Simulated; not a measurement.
A set of 12 reactions (substitution), with CCSD(T)/CBS values in kJ/mol:

```tsv
reaction	ΔE
`N=C(F)[SiH](F)[SiH3]` + HCl → `N=C(F)Cl` + `F[SiH2][SiH3]`	60.7
`[GaH2][CH2][GeH3]` + `BS` → `BS[CH2][GeH3]` + `[GaH3]`	55.0
`CCCC(C)O` + `[OH][Cd][OH]` → `C[O][Cd][OH]` + `CCCCO`	83.8
`[CH3][Ge]([CH3])([F])[F]` + `[NH2][Ga]([NH2])[OH]` → `C[O][Ga]([NH2])[NH2]` + `[CH3][GeH]([F])[F]`	112.8
`O=CO[SiH2]F` + `OC(F)(F)F` → `O=COC(F)(F)F` + `O[SiH2]F`	19.9
`B/C=C/CC` + H–F → `B/C=C/CF` + CH₄	45.0
`CCCCCCCCCCO` + `B[SiH2]O` → `B[SiH2]OCC` + `CCCCCCCCO`	39.7
`[OH][SnH]([F])[CH2]Cl` + HI → `ClCI` + `[OH][SnH2][F]`	39.0
`C=C(C)CC(C)(C)C` + H₂Se → `C=C(C)[SeH]` + `CC(C)(C)C`	0.7
`C[B](C)[ZnH]` + `N=CF` → `C/N=C\F` + `C[BH][ZnH]`	67.2
`CC(C)CC(C)(C)C` + `[CH3][Zr]([NH2])([OH])[OH]` → `C[O][Zr]([CH3])([NH2])[OH]` + `CCCC(C)(C)C`	43.8
`OC(O)(O)F` + HCl → `OC(O)(O)Cl` + H–F	21.8
```

Calculated with an electronic-structure code (gas phase, PBE0-D4/def2-TZVP geometries, no zero-point term in ΔE). CBS: MP2 limit from def2 TZ/QZ plus the TZ coupled-cluster correction, frozen cores. This one scheme is used for every species. Double bonds are as drawn, so ΔE can hold a change between cis and trans. DFT in def2-TZVPP. B3LYP here is the variant with VWN-RPA as its local correlation; programs differ in this. Elements past krypton have def2 core potentials. For Cd, Ga, Ge, I, Se, Sn, Zr outer-core shells are correlated without core-valence functions, which leaves a few kJ/mol of doubt a bond. Scalar relativity is left out up to krypton. One conformer a species, not always the lowest.

Task: Give the mean, mean absolute and largest difference (level minus CCSD(T)/CBS, kJ/mol) for: PBE-D4, ωB97M-V, PBE, r2SCAN, PBE0, B3LYP, HF/def2-TZVPP, MP2/def2-TZVPP, SCS-MP2/def2-TZVPP, CCSD/def2-TZVPP, CCSD(T)/def2-TZVPP, HF/def2-QZVPP, MP2/CBS(def2), CCSD/CBS(def2). (Best estimate.)

Result: the program gave:
```json
{"level": "PBE-D4", "mean": "-7.5", "mean absolute": "7.6", "largest": "-13.5"}
{"level": "ωB97M-V", "mean": "-2.4", "mean absolute": "4.4", "largest": "-13.2"}
{"level": "PBE", "mean": "-9.9", "mean absolute": "10.1", "largest": "-17.7"}
{"level": "r2SCAN", "mean": "-6.7", "mean absolute": "7.0", "largest": "-18.6"}
{"level": "PBE0", "mean": "-6.6", "mean absolute": "7.6", "largest": "-14.8"}
{"level": "B3LYP", "mean": "-10.9", "mean absolute": "12.2", "largest": "-23.1"}
{"level": "HF/def2-TZVPP", "mean": "-9.4", "mean absolute": "15.3", "largest": "30.7"}
{"level": "MP2/def2-TZVPP", "mean": "1.0", "mean absolute": "2.5", "largest": "5.8"}
{"level": "SCS-MP2/def2-TZVPP", "mean": "-2.8", "mean absolute": "3.7", "largest": "-5.8"}
{"level": "CCSD/def2-TZVPP", "mean": "-0.9", "mean absolute": "4.0", "largest": "14.0"}
{"level": "CCSD(T)/def2-TZVPP", "mean": "-0.9", "mean absolute": "2.7", "largest": "8.4"}
{"level": "HF/def2-QZVPP", "mean": "-9.6", "mean absolute": "15.4", "largest": "30.2"}
{"level": "MP2/CBS(def2)", "mean": "1.9", "mean absolute": "4.9", "largest": "10.0"}
{"level": "CCSD/CBS(def2)", "mean": "0.0", "mean absolute": "1.5", "largest": "5.5"}
```

The largest T1 diagnostic in the set is 0.017, for `C[O][Cd][OH]` (customary mark 0.02).

CCSD(T)/CBS is a level of theory with its own doubt, and the functionals carry their triple-zeta basis error, so these figures describe this set and don't rank the functionals.

Wall times of runs on species here (2 to 33 atoms): PBE0-D4/def2-TZVPP single point (46 runs), 0.15 to 15 s each on 2 to 10 threads, plus one NVIDIA H100 GPU for 9 of the runs; B97M-V/def2-TZVPP single point (42 runs), 0.45 to 24 s each on 2 to 10 threads, plus one NVIDIA H100 GPU for 9 of the runs; wB97M-V/def2-TZVPP single point (46 runs), 0.55 to 31 s each on 2 to 10 threads, plus one NVIDIA H100 GPU for 9 of the runs; MP2/def2-QZVPP single point (36 runs), 1.9 to 75 s each on 2 to 10 threads, plus one NVIDIA H100 GPU for 9 of the runs; PBE0-D4/def2-TZVP relaxation (46 runs), 0.65 s to 9 min each on 2 to 10 threads, plus one NVIDIA H100 GPU for 9 of the runs; PBE0-D4/def2-TZVP vibrational analysis (35 runs), 1.2 s to 8.5 min each on 2 to 4 threads, plus one NVIDIA H100 GPU for 2 of the runs. They ran on various AMD EPYC, Arm Neoverse and Intel Xeon processors (where recorded). Some hosts and some GPUs were shared, and the program was a development build.
